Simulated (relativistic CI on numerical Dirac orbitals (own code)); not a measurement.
**At⁶⁷⁺: sensitivity of the levels to the model**

Base calculation: Dirac-Coulomb-Breit CI, separate exchange-only KLI orbitals for each configuration, QED by a radiative potential, unscaled Slater integrals.

CI space (outside the closed core [Ne]): 3s2 3p6, 3s2 3p5 3d, 3s 3p6 3d, 3s2 3p5 4s, 3s2 3p5 4p, 3s2 3p5 4d, 3s2 3p5 4f, 3s 3p6 4s, 3p6 3d 4p, 3s 3p6 4p, 3s 3p6 4d, 3s 3p6 4f, 3s2 3p5 5s, 3s2 3p5 5p, 3s2 3p5 5d, 3s2 3p5 5f, 3s2 3p5 5g, 3s 3p6 5s, 3s 3p6 5p, 3s2 3p5 6s, 3s 3p6 5d, 3p6 3d2, 3p5 3d3, 3p5 3d2 4s, 3p5 3d2 4p, 3p5 3d2 4d, 3p5 3d2 4f, 3p6 3d 4s, 3p5 3d 4s2, 3p5 3d 4s 4p, 3p5 3d 4s 4d, 3p5 3d 4s 4f, 3p6 4s2, 3p5 4s2 4p, 3p5 4s2 4d, 3p5 4s2 4f. Double excitations out of closed p, d and f shells are left out; levels of such configurations are missing from the list, as are those of other unlisted configurations, and high levels can miss mixing partners. These lack a partner that the ground configuration has and come out too high: 3s2 3p5 5s, 3s2 3p5 5p, 3s2 3p5 5d, 3s2 3p5 5f, 3s2 3p5 5g.

Variants: (1) valence Slater integrals scaled by 0.9; (2) QED terms removed; (3) non-relativistic limit. Shifts of the energy above 3s2 3p6 1S_0, in eV, for the lowest level and the first level of each name with at least 55 % of one term (blank where a level changes its place among those of its configuration and J or its character, or is not in the variant):

```tsv
Level	Base	Δ(1)	Δ(2)	Δ(3)
3s2 3p6 1S_0	0.00	0.00	0.00	0.00
3s2 3p5 3d 3P°_0	284.55	+2.47	+1.57	-21.45
3s2 3p5 3d 3P°_1	299.13	+1.18	+1.56	-36.04
3s2 3p5 3d 3F°_4	442.94	+1.12	+1.22	-169.27
3s2 3p5 3d 3D°_3	463.29	-0.83	+1.22	
3s2 3p5 3d 1P°_1	498.88	-4.29	+1.22	
3s2 3p5 3d 3F°_2	976.61	+0.95	+1.16	
3s 3p6 3d 3D_1	1252.03	+0.70	+8.64	-755.53
3s 3p6 3d 3D_2	1260.65	-0.13	+8.64	-764.15
3s 3p6 3d 3D_3	1401.13	+0.72	+8.29	-904.64
3s 3p6 3d 1D_2	1418.18	-1.02	+8.30	-901.07
3p6 3d2 3F_2	2523.80	+0.83	+17.36	-1516.67
3p6 3d2 3P_0	2554.33	-1.98	+17.36	-1529.44
3p6 3d2 3F_3	2668.08	+1.29	+17.01	-1660.95
3p6 3d2 1G_4	2685.07	-0.46	+17.01	
3p6 3d2 3P_1	2688.03	-0.54	+17.01	-1663.14
3p6 3d2 3F_4	2822.40	+0.70	+16.66	
3p6 3d2 1S_0	2864.50	-3.30	+16.66	-1797.58
3p5 3d3 3I°_7	3111.13	+1.77	+18.26	-1822.50
```

At this charge energies of transitions that change n are usually good to better than 1 %, and those within a shell (Δn = 0) to a few per cent.

Ionisation energy from the two ground configurations alone: base 8031.04 eV. The NIST ASD value (theoretical) is 8030 eV.

LS names give the leading component of a level, which can be under half, so a name can repeat, a term be missing and a line seem to break the LS rules.

Cost: 4 timed runs behind this took 1 to 3.4 s of wall time each, on one thread of Arm Neoverse V2. The hosts were shared with other jobs.
